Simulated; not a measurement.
Reactions of C₃H₆AlI, SMILES `C=C(I)[CH2][AlH2]`.

Calculated with an electronic-structure code (gas phase, PBE0-D4/def2-TZVP geometries, no zero-point term in ΔE). CBS: MP2 limit from def2 TZ/QZ plus the TZ coupled-cluster correction, frozen cores. This one scheme is used for every species, atoms too. Functionals use def2-TZVPP. Open shells (•) are unrestricted, without spin–orbit coupling. Spin–orbit coupling would lower the free atoms: a little for Al, C; strongly for I. Elements past krypton have def2 core potentials. Bonds to Ge, I, Se are less sure, by a few kJ/mol each and by 10 to 20 or more in all where they break to atoms, as the def2 sets lack core-valence functions. Scalar relativity is left out up to krypton. Each species was taken in one conformer, which may not be the lowest. Close contacts that the SMILES don't draw, and that count in the energies: Al···I 2.94 Å in `C=C(I)[CH2][AlH2]`; Al···I 2.87 Å in `I[CH2][Al]1[CH2][CH2]1`.

| reaction | r2SCAN-D4 (eV) | CCSD(T)/CBS(def2) (eV) |
| --- | --- | --- |
| `C=C(I)[CH2][AlH2]` → Al• + 3 C• + 6 H• + I• | 40.18 | 40.05 |
| `C=C(I)[CH2][AlH2]` + `C[CH2][GeH3]` → `C[CH]([AlH2])[GeH3]` + `C=C(C)I` | 0.24 | 0.17 |
| `C=C(I)[CH2][AlH2]` + `[SiH3][SeH]` → `[AlH2][Se][SiH3]` + `C=C(C)I` | -1.20 | -1.26 |
| `C=C(I)[CH2][AlH2]` → `[CH3][AlH]/[CH]=C/I` | -0.36 | -0.35 |
| `C=C(I)[CH2][AlH2]` → `I[CH2][Al]1[CH2][CH2]1` | 0.44 | 0.49 |
| `C=C(I)[CH2][AlH2]` + H₂ → `C=C(C)I` + `[AlH3]` | 0.07 | -0.01 |
| `C=C(I)[CH2][AlH2]` + `C[SiH](N)Cl` → `C[SiH](Cl)[NH][AlH2]` + `C=C(C)I` | -0.90 | -0.97 |
| `C=C(I)[CH2][AlH2]` + HCl → `[AlH2][CH2]Cl` + `C=CI` | 0.76 | 0.71 |
| `C=C(I)[CH2][AlH2]` + `CCNC` → `CC[N](C)[AlH2]` + `C=C(C)I` | -0.78 | -0.82 |
| `C=C(I)[CH2][AlH2]` + H–F → `C=C(F)I` + `[CH3][AlH2]` | 0.65 | 0.84 |

Largest T1 diagnostic: 0.018, for Al•.

Wall times of runs on species here (2 to 15 atoms): PBE0-D4/def2-TZVPP single point (20 runs), 0.05 to 5.5 s each on 2 to 4 threads; PBE0-D4/def2-TZVP vibrational analysis (15 runs), 0.15 s to 4 min each on 2 to 4 threads, plus one NVIDIA H100 GPU for one of the runs. They ran on various AMD EPYC and Arm Neoverse processors (where recorded). Some hosts and some GPUs were shared with other jobs. The program was a development build.
